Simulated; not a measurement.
The rutherfordium ion Rf9+, configuration [Hg] 5f(5/2: 6, 7/2: 5) 6p(1/2: 1, 3/2: 3) (not the ground configuration). All-electron calculation, Dirac Kohn-Sham, PBE, spin-unpolarised, spherical densities, finite nucleus; Fermi nuclear charge, rms radius 5.95 fm (estimated from 0.836 A^(1/3) + 0.57 fm). Program: a radial shooting solver on a logarithmic mesh with Libxc functionals.

Normalised radial functions P(r) = r R(r) (large component), r in bohr:

```
   r/bohr * 5d5/2, o 6s1/2 (the largest magnitude, 1.42, reaches the edge; | marks zero, & curves that meet)
 0.001523                             *  o
 0.002031                             *  o
 0.002688                             *  o
 0.003585                             *  o
 0.004781                             *  o
 0.006377                             *  o
 0.008505                             * o
  0.01134                             &
  0.01513                           o |*
  0.02018                          o  | *
  0.02691                        o    |  *
   0.0359                         o   |    *
   0.0475                            o|       *
  0.06335                             |  o       *
  0.08449                             |      o   *
   0.1127                             |   o *
   0.1503                         &   |
   0.2005               *    o        |
   0.2674               *         o   |
   0.3566                             *        o
   0.4756                             |           o      *
   0.6344                           o |                          *
   0.8461          o                  |                    *
    1.119       o                     |         *
    1.493                o            |  *
    1.991                         o   *
    2.656                            o*
    3.543                             &
```

5d5/2: eigenvalue -302.62 eV, 2 radial nodes at r = 0.135, 0.357 bohr, <r> = 0.691 bohr, 90 % of the charge inside 0.998 bohr. 6s1/2: eigenvalue -207.52 eV, 5 radial nodes at r = 0.0121, 0.0516, 0.133, 0.290, 0.611 bohr, <r> = 1.08 bohr, 90 % of the charge inside 1.51 bohr.

Time and hardware: the run behind this took 0.26 s of wall time on one thread (processor not recorded).
